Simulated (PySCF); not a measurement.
Isomers of C7H15GaO, mass 184.038 u with the commonest isotopes. Theory: PySCF, PBE0-D3(BJ)/def2-SVP geometry optimisation, gas phase. One conformer each, none proved a minimum here; rigid rotors.

Question: Order these by dipole moment, largest first.
A. `[CH2:1]=[C:2]([CH3:3])[C@H:4]1[CH2:5][CH2:6][CH2:7][O+:8]1[GaH3-:9]` with C1–C2–C4–C5 -107°, C2–C4–C5–C6 89°, C4–C5–C6–C7 39°, C5–C6–C7–O8 -32°, C6–C7–O8–Ga9 176°
B. `[CH2:1]=[CH:2][CH2:3][C@H:4]1[CH2:5][CH2:6][O+:7]([GaH3-:8])[CH2:9]1` with C1–C2–C3–C4 117°, C2–C3–C4–C5 -59°, C3–C4–C5–C6 134°, C4–C5–C6–O7 -30°, C5–C6–O7–Ga8 -114°, C6–O7–C9–C4 -33°
C. `[CH2:1]1[CH2:2][CH2:3][O+:4]([GaH2-:5][CH:6]2[CH2:7][CH2:8]2)[CH2:9]1` with C3–O4–Ga5–C6 43°, O4–Ga5–C6–C7 54°, C9–C1–C2–C3 -12°, C1–C2–C3–O4 32°, C2–C3–O4–Ga5 90°, Ga5–C6–C7–C8 108°

Answer: A (5.38 D), B (4.92 D), C (4.34 D).

Question: Order these by rotational constant B, largest first.
A. `[CH2:1]=[CH:2][CH2:3][C@H:4]1[CH2:5][CH2:6][O+:7]([GaH3-:8])[CH2:9]1` with C1–C2–C3–C4 117°, C2–C3–C4–C5 -59°, C3–C4–C5–C6 134°, C4–C5–C6–O7 -30°, C5–C6–O7–Ga8 -114°, C6–O7–C9–C4 -33°
B. `[CH2:1]1[CH2:2][CH2:3][O+:4]([GaH2-:5][CH:6]2[CH2:7][CH2:8]2)[CH2:9]1` with C3–O4–Ga5–C6 43°, O4–Ga5–C6–C7 54°, C9–C1–C2–C3 -12°, C1–C2–C3–O4 32°, C2–C3–O4–Ga5 90°, Ga5–C6–C7–C8 108°
C. `[CH2:1]=[C:2]([CH3:3])[C@H:4]1[CH2:5][CH2:6][CH2:7][O+:8]1[GaH3-:9]` with C1–C2–C4–C5 -107°, C2–C4–C5–C6 89°, C4–C5–C6–C7 39°, C5–C6–C7–O8 -32°, C6–C7–O8–Ga9 176°

Answer: C (759.3 MHz), A (743.2 MHz), B (724.2 MHz).

Question: Order these by rotational constant A, largest first.
A. `[CH2:1]=[CH:2][CH2:3][C@H:4]1[CH2:5][CH2:6][O+:7]([GaH3-:8])[CH2:9]1` with C1–C2–C3–C4 117°, C2–C3–C4–C5 -59°, C3–C4–C5–C6 134°, C4–C5–C6–O7 -30°, C5–C6–O7–Ga8 -114°, C6–O7–C9–C4 -33°
B. `[CH2:1]1[CH2:2][CH2:3][O+:4]([GaH2-:5][CH:6]2[CH2:7][CH2:8]2)[CH2:9]1` with C3–O4–Ga5–C6 43°, O4–Ga5–C6–C7 54°, C9–C1–C2–C3 -12°, C1–C2–C3–O4 32°, C2–C3–O4–Ga5 90°, Ga5–C6–C7–C8 108°
C. `[CH2:1]=[C:2]([CH3:3])[C@H:4]1[CH2:5][CH2:6][CH2:7][O+:8]1[GaH3-:9]` with C1–C2–C4–C5 -107°, C2–C4–C5–C6 89°, C4–C5–C6–C7 39°, C5–C6–C7–O8 -32°, C6–C7–O8–Ga9 176°

Answer: B (2244 MHz), C (1554 MHz), A (1518 MHz).

| SMILES | point group | Ia (u·Å²) | Ib (u·Å²) | Ic (u·Å²) | κ | μa (D) | μb (D) | μc (D) |
| --- | --- | --- | --- | --- | --- | --- | --- | --- |
| C1CC[O+]([GaH2-][CH]2CC2)C1 | C1 | 225.21 | 697.83 | 806.24 | -0.88 | 3.70 | 2.27 | 0.07 |
| C=C(C)[C@H]1CCC[O+]1[GaH3-] | C1 | 325.12 | 665.60 | 844.60 | -0.66 | 4.96 | 2.06 | 0.21 |
| C=CC[C@H]1CC[O+]([GaH3-])C1 | C1 | 332.99 | 679.99 | 847.53 | -0.68 | 4.13 | 2.68 | 0.06 |

Run times: 3 timed runs behind this (PBE0-D3(BJ)/def2-SVP geometry optimisation; inputs of 24 atoms) needed 2.8 to 11 min of wall time each, on one thread of Arm Neoverse N1 or Arm Neoverse V2 (where recorded). Some hosts were shared, so the times are rough.
